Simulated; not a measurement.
The gradient vanishes at this geometry of C6H6S (drawn as S1C=CC=CC=C1) (point group C2).

```xyz
13

S      0.0058    -2.0291     0.0157
C      1.3085    -1.1393    -0.4071
C      1.5889     0.2224     0.0219
C      0.7068     1.2024     0.2020
C     -0.7137     1.1951    -0.2205
C     -1.5902     0.2129    -0.0253
C     -1.3020    -1.1403     0.4250
H      2.1072    -1.7625    -0.7894
H      2.6234     0.3970     0.3141
H      1.0554     2.1216     0.6663
H     -1.0675     2.1049    -0.6991
H     -2.6255     0.3769    -0.3205
H     -2.0971    -1.7621     0.8169
```
Charge 0, spin multiplicity 1.

Question: A frequency calculation with PBE0-D3(BJ)/def2-TZVP, restricted follows. What does it show?

Answer: Minimum. Vibrational wavenumbers (cm⁻¹): 153, 231, 309, 312, 336, 518 (the lowest ones). The finite-difference Hessian keeps the D3 coordination weights fixed. Another start of this set ends 35.5 kcal/mol lower at this level (same connectivity, but only that end has the drawn double bonds: here the long and short C–C bonds are swapped; that end against this one: C–S 1.76 against 1.63 Å; C–C, going round the ring from S, 1.34/1.44/1.35 against 1.46/1.33/1.48 Å; sorted bond angles differing by up to 16°; C–C–S–C torsions 61° against 25°; Cs).
